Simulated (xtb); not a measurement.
xtb input (GFN1-xTB):

```bash
xtb mol.xyz --gfn 1 --sp --chrg 1 --uhf 1
```
mol.xyz:
```
4

F     -0.88124966    -1.26990316    -0.35124037
As     0.00255775    -0.00276921     0.28368688
F      1.53857596    -0.12034645    -0.36183635
F     -0.66670471     1.40040338    -0.32710850
```

Output:

```
-----------------------------------------------------------
     |                   =====================                   |
     |                           x T B                           |
     |                   =====================                   |
     |                         S. Grimme                         |
     |          Mulliken Center for Theoretical Chemistry        |
     |                    University of Bonn                     |
      -----------------------------------------------------------

   xtb is free software: you can redistribute it and/or modify it under
   the terms of the GNU Lesser General Public License as published by
   the Free Software Foundation, either version 3 of the License, or
   (at your option) any later version.

   xtb is distributed in the hope that it will be useful,
   but WITHOUT ANY WARRANTY; without even the implied warranty of
   MERCHANTABILITY or FITNESS FOR A PARTICULAR PURPOSE.  See the
   GNU Lesser General Public License for more details.

   Cite this work as:
   * C. Bannwarth, E. Caldeweyher, S. Ehlert, A. Hansen, P. Pracht,
     J. Seibert, S. Spicher, S. Grimme, WIREs Comput. Mol. Sci., 2020, 11,
     e01493. DOI: 10.1002/wcms.1493

   for GFN2-xTB:
   * C. Bannwarth, S. Ehlert and S. Grimme., J. Chem. Theory Comput., 2019,
     15, 1652-1671. DOI: 10.1021/acs.jctc.8b01176
   for GFN1-xTB:
   * S. Grimme, C. Bannwarth, P. Shushkov, J. Chem. Theory Comput., 2017,
     13, 1989-2009. DOI: 10.1021/acs.jctc.7b00118
   for GFN0-xTB:
   * P. Pracht, E. Caldeweyher, S. Ehlert, S. Grimme, ChemRxiv, 2019, preprint.
     DOI: 10.26434/chemrxiv.8326202.v1
   for GFN-FF:
   * S. Spicher and S. Grimme, Angew. Chem. Int. Ed., 2020, 59, 15665-15673.
     DOI: 10.1002/anie.202004239

   for ALPB and GBSA implicit solvation:
   * S. Ehlert, M. Stahn, S. Spicher, S. Grimme, J. Chem. Theory Comput.,
     2021, 17, 4250-4261. DOI: 10.1021/acs.jctc.1c00471

   for ddCOSMO and CPCM-X implicit solvation:
   * M. Stahn, S. Ehlert, S. Grimme, J. Phys. Chem. A,
     2023, XX, XXXX-XXXX. DOI: 10.1021/acs.jpca.3c04382

   for DFT-D4:
   * E. Caldeweyher, C. Bannwarth and S. Grimme, J. Chem. Phys., 2017,
     147, 034112. DOI: 10.1063/1.4993215
   * E. Caldeweyher, S. Ehlert, A. Hansen, H. Neugebauer, S. Spicher,
     C. Bannwarth and S. Grimme, J. Chem. Phys., 2019, 150, 154122.
     DOI: 10.1063/1.5090222
   * E. Caldeweyher, J.-M. Mewes, S. Ehlert and S. Grimme, Phys. Chem. Chem. Phys.
     2020, 22, 8499-8512. DOI: 10.1039/D0CP00502A

   for sTDA-xTB:
   * S. Grimme and C. Bannwarth, J. Chem. Phys., 2016, 145, 054103.
     DOI: 10.1063/1.4959605

   in the mass-spec context:
   * V. Asgeirsson, C. Bauer and S. Grimme, Chem. Sci., 2017, 8, 4879.
[...]
         7        2.0000           -1.0120481             -27.5392
         8        2.0000           -0.9862351             -26.8368
         9        2.0000           -0.9862350             -26.8368
        10        2.0000           -0.9698239             -26.3903
        11        2.0000           -0.9698238             -26.3902
        12        2.0000           -0.9692826             -26.3755
        13        1.0000           -0.9073909             -24.6914 (HOMO)
        14                         -0.6365603             -17.3217 (LUMO)
        15                         -0.6365603             -17.3217
        16                         -0.6110198             -16.6267
        17                         -0.4694018             -12.7731
        18                         -0.4420888             -12.0298
       ...                                ...                  ...
        21                         -0.1395152              -3.7964
      -------------------------------------------------------------
                  HL-Gap            0.2708307 Eh            7.3697 eV
             Fermi-level           -0.8550052 Eh          -23.2659 eV

 SCC (total)                   0 d,  0 h,  0 min,  0.005 sec
 SCC setup                      ...        0 min,  0.000 sec (  2.210%)
 Dispersion                     ...        0 min,  0.000 sec (  0.968%)
 classical contributions        ...        0 min,  0.000 sec (  0.540%)
 integral evaluation            ...        0 min,  0.001 sec ( 21.503%)
 iterations                     ...        0 min,  0.002 sec ( 45.688%)
 molecular gradient             ...        0 min,  0.001 sec ( 26.302%)
 printout                       ...        0 min,  0.000 sec (  2.471%)

         :::::::::::::::::::::::::::::::::::::::::::::::::::::
         ::                     SUMMARY                     ::
         :::::::::::::::::::::::::::::::::::::::::::::::::::::
         :: total energy             -17.112412098090 Eh    ::
         :: gradient norm              0.016184672721 Eh/a0 ::
         :: HOMO-LUMO gap              7.369677341564 eV    ::
         ::.................................................::
         :: SCC energy               -17.124157665272 Eh    ::
         :: -> electrostatic           0.237125726389 Eh    ::
         :: repulsion energy           0.012404333821 Eh    ::
         :: dispersion energy         -0.000658766639 Eh    ::
         :: halogen bond corr.         0.000000000000 Eh    ::
         :: add. restraining           0.000000000000 Eh    ::
         :: total charge               1.000000000000 e     ::
         :::::::::::::::::::::::::::::::::::::::::::::::::::::

           -------------------------------------------------
          |                Property Printout                |
           -------------------------------------------------

    * Orbital Energies and Occupations

         #    Occupation            Energy/Eh            Energy/eV
      -------------------------------------------------------------
         1        2.0000           -1.3297857             -36.1853
         2        2.0000           -1.2926350             -35.1744
         3        2.0000           -1.2926349             -35.1744
         4        2.0000           -1.1622361             -31.6261
         5        2.0000           -1.0195842             -27.7443
         6        2.0000           -1.0195842             -27.7443
         7        2.0000           -1.0120481             -27.5392
         8        2.0000           -0.9862351             -26.8368
         9        2.0000           -0.9862350             -26.8368
        10        2.0000           -0.9698239             -26.3903
        11        2.0000           -0.9698238             -26.3902
Note: The following floating-point exceptions are signalling: IEEE_UNDERFLOW_FLAG IEEE_DENORMAL
normal termination of xtb
        12        2.0000           -0.9692826             -26.3755
        13        1.0000           -0.9073909             -24.6914 (HOMO)
        14                         -0.6365603             -17.3217 (LUMO)
        15                         -0.6365603             -17.3217
        16                         -0.6110198             -16.6267
        17                         -0.4694018             -12.7731
        18                         -0.4420888             -12.0298
        19                         -0.4420888             -12.0298
        20                         -0.1395153              -3.7964
        21                         -0.1395152              -3.7964
      -------------------------------------------------------------
                  HL-Gap            0.2708307 Eh            7.3697 eV
             Fermi-level           -0.8550052 Eh          -23.2659 eV

  Mulliken/CM5 charges         n(s)   n(p)   n(d)
     1F     0.15759  0.14436   1.771  5.071  0.000
     2As    0.52723  0.56692   1.743  1.913  0.817
     3F     0.15759  0.14436   1.771  5.071  0.000
     4F     0.15759  0.14436   1.771  5.071  0.000

Wiberg/Mayer (AO) data.
largest (>0.10) Wiberg bond orders for each atom

 ---------------------------------------------------------------------------
     #   Z sym  total        # sym  WBO       # sym  WBO       # sym  WBO
 ---------------------------------------------------------------------------
     1   9 F    1.708 --     2 As   1.413     4 F    0.147     3 F    0.147
     2  33 As   4.239 --     4 F    1.413     3 F    1.413     1 F    1.413
     3   9 F    1.708 --     2 As   1.413     4 F    0.147     1 F    0.147
     4   9 F    1.708 --     2 As   1.413     3 F    0.147     1 F    0.147
 ---------------------------------------------------------------------------

Topologies differ in total number of bonds
Writing topology from bond orders to xtbtopo.mol

 dipole moment from electron density (au)
     X       Y       Z
   0.0020  -0.0022   0.2210  total (Debye):    0.562

           -------------------------------------------------
          | TOTAL ENERGY              -17.112412098090 Eh   |
          | GRADIENT NORM               0.016184672721 Eh/α |
          | HOMO-LUMO GAP               7.369677341564 eV   |
           -------------------------------------------------

------------------------------------------------------------------------
------------------------------------------------------------------------
 total:
 SCF:
```
